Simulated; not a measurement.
The calcium ion Ca3+, 17 electrons, occupied as [Ne] 3s1 3p5 4f1 (not the ground configuration). Calculated with a radial shooting solver on a logarithmic mesh with Libxc functionals: non-relativistic Kohn-Sham, PBEsol, spin-polarised, spherical densities, point nucleus; open shells are filled with parallel spins first.

Normalised radial functions P(r) = r R(r), r in bohr:

```
   r/bohr * 2s down (the largest magnitude, 1.7, reaches the edge; | marks zero)
 0.002501                             | *
 0.003761                             |  *
 0.005656                             |   *
 0.008505                             |     *
  0.01289                             |       *
  0.01939                             |         *
  0.02916                             |           *
  0.04384                             |            *
  0.06593                             |         *
  0.09915                             | *
   0.1491                 *           |
    0.226     *                       |
   0.3399  *                          |
   0.5111           *                 |
   0.7686                       *     |
    1.156                            *|
    1.738                             *
    2.614                             *
    3.963                             *
    5.959                             *
    8.961                             *
    13.48                             *
```

2s down: eigenvalue -460.56 eV, 1 radial node at r = 0.105 bohr, <r> = 0.366 bohr, 90 % of the charge inside 0.570 bohr.

Timing: the run behind this took 0.12 s (wall time) on one thread (processor not recorded).
